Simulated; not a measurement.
Al(F)(Cl)2(OH2) (AlCl2FH2O), SMILES O.[Cl][Al]([F])[Cl] (of its parts, which are bonded in the computed structure), neutral, multiplicity 1.

Coordinates come from a B3LYP-D3(BJ)/def2-SVP optimisation. The structure was generated by enumeration; whether it is a known compound was not checked.

Two levels are set side by side: PBE/def2-SVPD and CAM-B3LYP/def2-SVPD. Energy differences of separate SCF runs at the same geometry; the states with an electron removed or added have multiplicity 2 and 2. Differences are taken from unrounded values.

```csv
quantity,PBE
vertical ionisation energy (eV),10.71
vertical singlet–triplet gap (eV),6.33
```

Task: These are the PBE values. What does CAM-B3LYP give? (An estimate is asked for; the answer gives what the named calculation found.)

Result: 
```json
[
 {"quantity": "vertical ionisation energy (eV)", "CAM-B3LYP": "11.46", "PBE minus CAM-B3LYP": "-0.75"},
 {"quantity": "vertical singlet–triplet gap (eV)", "CAM-B3LYP": "7.38", "PBE minus CAM-B3LYP": "-1.05"}
]
```
